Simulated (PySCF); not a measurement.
Isomers of C4H8FN3Si, one GFN2-xTB conformer each. Single-point energies are computed at PBE0/pcSseg-1 (PySCF, gas phase, no added dispersion term), electronic only.

```tsv
SMILES	GFN2-xTB relative energy (kcal/mol)
N#C[Si@@H]1NC[C@H](CF)N1	38.1
CN[SiH2]n1cncc1F	0.0
C[SiH](C)n1ncc(F)n1	37.6
```

Conformers: `[N:1]#[C:2][Si@@H:3]1[NH:4][CH2:5][C@H:6]([CH2:7][F:8])[NH:9]1` with C5–C6–C7–F8 179°, C2–Si3–N4–C5 -134°, Si3–N4–C5–C6 31°, N4–C5–C6–C7 84°, C5–C6–N9–Si3 28°; `[CH3:1][NH:2][SiH2:3][n:4]1[cH:5][n:6][cH:7][c:8]1[F:9]` with C1–N2–Si3–N4 -178°, N2–Si3–N4–C5 64°; `[CH3:1][SiH:2]([CH3:3])[n:4]1[n:5][cH:6][c:7]([F:8])[n:9]1` with C1–Si2–N4–N5 -49°.

Problem. What does PBE0/pcSseg-1 give for the same structures?

Solution. 
```tsv
SMILES	PBE0/pcSseg-1 E (Eh)	PBE0/pcSseg-1 (kcal/mol)	GFN2-xTB (kcal/mol)	point group
N#C[Si@@H]1NC[C@H](CF)N1	-710.21478	0.0	38.1	C1
CN[SiH2]n1cncc1F	-710.20334	7.2	0.0	C1
C[SiH](C)n1ncc(F)n1	-710.19333	13.5	37.6	C1
```

GFN2-xTB puts CN[SiH2]n1cncc1F lowest instead; measured from each level's own lowest isomer, the values differ by up to 38.1 kcal/mol (N#C[Si@@H]1NC[C@H](CF)N1: 38.1 against 0.0). As drawn, the lowest has a C≡N group and an N–H bond, which the highest lacks; the highest has an aromatic ring and an N–N linkage, which the lowest lacks.

Problem. Which frontier levels, dipoles and rotational constants go with these structures?

Solution. 
```tsv
SMILES	HOMO (eV, PBE0/pcSseg-1)	LUMO (eV)	dipole (D)	A, B, C (MHz)
N#C[Si@@H]1NC[C@H](CF)N1	-7.22	-0.77	4.77	1903, 1059, 825.9
CN[SiH2]n1cncc1F	-6.60	0.11	4.17	2780, 861.4, 717.5
C[SiH](C)n1ncc(F)n1	-7.65	-0.36	2.17	2877, 863.8, 706.4
```

Run times: 3 timed runs behind this (PBE0/pcSseg-1 NMR shielding; inputs of 17 atoms) needed 33 to 92 s of wall time each, on one thread of Arm Neoverse V1 or Intel Xeon at 2.5 GHz (where recorded). Some hosts were shared, so the times are rough.
